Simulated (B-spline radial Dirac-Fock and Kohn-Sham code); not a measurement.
Subshell cross sections of Fr⁵⁺, photon energy 9450 eV

System: the Fr⁵⁺ ion, configuration [Xe] 4f14 5d10 6s2 6p2.

Level of theory: Dirac-Hartree-Slater photoionisation with all multipoles and Dirac-Fock thresholds; a radial atomic solver. The asymmetry parameter β is from the dipole term alone. Kinetic energies are from the vacuum level. Open shells are spread statistically over j, without multiplet splitting.

| subshell | electrons | binding (eV) | kinetic (eV) | σ (kb) | β |
| --- | --- | --- | --- | --- | --- |
| M1 (3s) | 2 | 4718.3 | 4731.7 | 5.40 | 1.87 |
| M2 (3p1/2) | 2 | 4385.9 | 5064.1 | 7.64 | 1.59 |
| M3 (3p3/2) | 4 | 3727.3 | 5722.7 | 14.0 | 1.69 |
| M4 (3d3/2) | 4 | 3195.6 | 6254.4 | 9.62 | 1.31 |
| M5 (3d5/2) | 6 | 3060.5 | 6389.5 | 12.4 | 1.20 |
| N1 (4s) | 2 | 1220.1 | 8229.9 | 1.61 | 1.88 |
| N2 (4p1/2) | 2 | 1072.7 | 8377.3 | 1.99 | 1.65 |
| N3 (4p3/2) | 4 | 904.7 | 8545.3 | 3.45 | 1.76 |
| N4 (4d3/2) | 4 | 666.7 | 8783.3 | 2.04 | 1.34 |
| N5 (4d5/2) | 6 | 635.5 | 8814.5 | 2.61 | 1.19 |
| N6 (4f5/2) | 6 | 322.0 | 9128.0 | 0.308 | 0.81 |
| N7 (4f7/2) | 8 | 314.7 | 9135.3 | 0.372 | 0.77 |
| O1 (5s) | 2 | 299.4 | 9150.6 | 0.396 | 1.89 |
| O2 (5p1/2) | 2 | 243.1 | 9206.9 | 0.441 | 1.65 |
| O3 (5p3/2) | 4 | 207.3 | 9242.7 | 0.741 | 1.77 |
| O4 (5d3/2) | 4 | 122.8 | 9327.2 | 0.342 | 1.34 |
| O5 (5d5/2) | 6 | 117.8 | 9332.2 | 0.434 | 1.18 |
| P1 (6s) | 2 | 82.37 | 9367.6 | 0.0837 | 1.89 |
| P2 (6p1/2) | 0.67 | 67.77 | 9382.2 | 0.0281 | 1.66 |
| P3 (6p3/2) | 1.33 | 61.31 | 9388.7 | 0.0482 | 1.77 |

Branching ratios of the spin-orbit partners (statistical value in brackets): 3p 1.83 (2.00), 3d 1.29 (1.50), 4p 1.73 (2.00), 4d 1.28 (1.50), 4f 1.21 (1.33), 5p 1.68 (2.00), 5d 1.27 (1.50), 6p 1.71 (2.00).

Values without a named source are computed, but for edge energies of neutral atoms, which are taken from tables.
